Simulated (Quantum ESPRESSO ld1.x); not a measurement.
The protactinium ion Pa34+, 57 electrons, occupied as [Kr] 4d10 4f11 (the NIST ground configuration). Calculated with ld1.x of Quantum ESPRESSO 7.5: scalar-relativistic Kohn-Sham, LDA (Slater exchange, VWN5 correlation), spin-polarised, spherical densities, point nucleus; open shells are filled with parallel spins first.

Radial electron density D(r) = 4 pi r^2 rho(r):

r (bohr)  D(r) (e/bohr)  spin D(r)
0.001846          44.78  -0.000336
0.002365          58.87  -0.000434
0.003007          74.78  -0.000539
0.003822          92.00  -0.000649
0.004859          108.7  -0.000752
0.006227          122.8  -0.000849
0.007916          130.1  -0.000957
0.01006           129.5   -0.00116
0.01279           122.5   -0.00161
0.01639           115.2   -0.00257
0.02084           118.2   -0.00409
0.02649           136.8   -0.00569
0.03368           163.5   -0.00552
0.04316           177.4    0.00194
0.05487           164.0     0.0323
0.06975           142.3      0.139
0.08867           145.9      0.480
0.1136            167.0       1.44
0.1444            153.9       3.41
0.1836            110.9       6.43
0.2334            98.32       9.34
0.2991            110.5       10.0
0.3803            87.39       7.44
0.4834            39.49       3.62
0.6146            9.457       1.04
0.7875            1.002      0.140
1.001           0.04696    0.00818

D(r) has 4 maxima, at r = 0.00878, 0.0432, 0.120, 0.299 bohr, and minima at 0.0176, 0.0768, 0.221 bohr, inside which lie 1.84, 10.92, 30.52 electrons.

Cost: the calculation behind this took 0.83 s (wall time) on one thread (processor not recorded).
